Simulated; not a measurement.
The gradient vanishes at this geometry of WH5 (point group C4v).

```xyz
6

W      0.0000     0.0000     0.2599
H      0.0000     0.0000     1.9983
H      1.4818     0.0000    -0.5645
H      0.0000     1.4818    -0.5645
H     -1.4818     0.0000    -0.5645
H      0.0000    -1.4818    -0.5645
```
Charge 0, spin multiplicity 2.

Question: Is this stationary point a minimum or a saddle point for PBE/def2-TZVP with def2 ECPs, unrestricted as run? Give the evidence from the Hessian.

Answer: Saddle of order 2, 233i, 233i cm⁻¹. Modes (cm⁻¹): 233i, 233i, 708, 839, 839, 913, 970, 1900, 1946, 1979, 1979, 2007. The lowest imaginary mode moves mainly H4, H6. Stepping along it and relaxing lowers the energy by 1.26 kcal/mol: the bonds are kept, in a shape that is five-coordinate with largest angles of 122° and 121° (that point against this one: sorted bond angles differing by up to 28°), and the point group is then C2v (minimum). At the final point <S²> = 0.76. Spin–orbit coupling is left out, which matters for heavy atoms. The multiplicity was held at 2; other spin states were not compared, and one may lie lower.
